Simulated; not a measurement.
Reactions of C₂H₉NOSi (`CN[SiH](C)O`).

Computed with an electronic-structure code on PBE0-D4/def2-TZVP structures; ΔE is electronic, products minus reactants. CBS: MP2 limit from def2 TZ/QZ plus the TZ coupled-cluster correction, frozen cores. This one scheme is used for every species. DFT in def2-TZVPP. No spin–orbit coupling; open shells (•) take unrestricted orbitals. Each species was taken in one conformer, which may not be the lowest.

```csv
reaction,PBE-D4 (kcal/mol),CCSD(T)/CBS(def2) (kcal/mol)
`CN[SiH](C)O` + `O[SiH3]` → `C[SiH](O)[SiH2]O` + CH₃NH₂,14.9,20.0
`CN[SiH](C)O` → `[CH3]`• + `C[SiH]([NH])O`•,95.6,96.8
`CN[SiH](C)O` + `[SiH3]O[Si]S` → `CN[SiH](C)S` + `O[Si]O[SiH3]`,-1.5,-1.9
`CN[SiH](C)O` + CH₃SH → `C[SiH](O)CS` + CH₃NH₂,13.4,15.0
`CN[SiH](C)O` → `CN(C)[SiH2]O`,17.7,18.5
`CN[SiH](C)O` + `C#CO` → `C#COC` + `CN[SiH2]O`,21.4,21.9
`CN[SiH](C)O` + `O[SiH2]O` → `C[SiH](O)O[SiH2]O` + CH₃NH₂,-13.9,-15.6
`CN[SiH](C)O` + `C[Si](N)(O)F` → `CO[Si](C)(N)F` + `C[SiH](N)O`,4.3,4.2
`CN[SiH](C)O` + `[OH][Al]([F])[F]` → `C[O][Al]([F])[F]` + `C[SiH](N)O`,5.5,5.6
`CN[SiH](C)O` + `C[NH][Al]([OH])[OH]` → `C[N](C)[Al]([OH])[OH]` + `CN[SiH2]O`,18.2,19.2
```

Largest T1 diagnostic: 0.015, for `[SiH3]O[Si]S`.

Wall-clock times of runs on species here: PBE0-D4/def2-TZVP vibrational analysis (18 runs), 3.1 s to 4.4 min each. They ran on 2 to 4 threads of various AMD EPYC, Arm Neoverse and Intel Xeon processors (where recorded). Some shared hosts; development build.
